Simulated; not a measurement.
Exchange energies: the exact (Fock) value of the Kohn-Sham orbitals and density-functional approximations, in hartree. Species: Zn2+ [Ar] 3d10; Bh [Rn] 5f14 6d5 7s2; Mg [Ne] 3s2; Cs+ [Xe]; Po+ [Hg] 6p3. Calculated with a radial shooting solver on a logarithmic mesh with Libxc functionals: non-relativistic Kohn-Sham, LDA (Slater exchange, Perdew-Wang correlation), spin-polarised, spherical densities, point nucleus. Every spin shell is full or empty, so the densities are truly spherical. Functionals are evaluated on that one density, not self-consistently.

functional      Zn2+        Bh        Mg       Cs+       Po+
exact       -69.0900  -552.957  -15.9138  -183.871  -372.879
LDA          -65.121   -534.58   -14.563   -175.26   -358.94
B88          -69.317   -553.23   -15.945   -183.90   -373.03
PBE          -68.974   -551.15   -15.860   -183.08   -371.53
revPBE       -69.133   -551.51   -15.939   -183.31   -371.83
RPBE         -69.190   -551.65   -15.968   -183.40   -371.95
PW86         -69.365   -550.29   -16.051   -183.42   -371.28
AM05         -65.500   -535.40   -14.752   -175.82   -359.64
EV93         -69.413   -549.75   -16.221   -183.17   -370.83
APBE         -69.595   -553.99   -16.055   -184.38   -373.68
TPSS         -69.255   -550.23   -15.990   -183.26   -371.16
Tao-Mo       -68.843   -548.40   -15.947   -182.34   -369.70
MVS          -69.213   -553.06   -15.898   -183.96   -373.08

Timing: 5 timed runs behind this took 0.12 to 0.32 s of wall time each (median 0.27 s), on one thread (processor not recorded).
